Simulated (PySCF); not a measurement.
Compound: C5H3O3 (charge -1).
SMILES: `O=C([O-])C1=CC=CO1`

Torsions of this conformer, `[O:1]=[C:2]([O-:3])[c:4]1[cH:5][cH:6][cH:7][o:8]1`: O1–C2–C4–C5 180°.

The closed-shell ground state was solved at several levels (PySCF, density fitting, gas phase, non-relativistic). Geometry: GFN2-xTB; no solvent, vibrations or thermal averaging. No diffuse functions stand in pcJ-1 and pcSseg-1, which bears on an anion's orbital energies.

| level | basis functions | total energy (Eh) | HOMO (eV) | LUMO (eV) | gap (eV) |
| --- | --- | --- | --- | --- | --- |
| PBE0/pcSseg-1 | 151 | -417.5450 | -1.45 | 4.07 | 5.52 |
| B3LYP/pcJ-1 | 246 | -418.0539 | -1.12 | 3.88 | 5.00 |

(1) What might CAM-B3LYP/def2-SVPD (193 basis functions) give for the same quantities?

(2) Over all these levels, which gives the widest orbital gap and which the narrowest?

Results:

(1) Total energy -417.5977 Eh, HOMO -3.42 eV, LUMO 4.45 eV, gap 7.87 eV.

(2) CAM-B3LYP/def2-SVPD (range-separated hybrid) has the widest, 7.87 eV, and B3LYP/pcJ-1 (global hybrid, 20 % exact exchange) the narrowest, 5.00 eV. Functional and basis both differ between the two, so the spread mixes both effects.

Wall time of the runs with 11 atoms in the input: PBE0/pcSseg-1 NMR shielding, 16 s; B3LYP/pcJ-1 indirect spin-spin coupling, 32 s; TDDFT CAM-B3LYP/def2-SVPD, 33 s. They ran on one thread (processor not recorded). Each time covers all that its run computed.
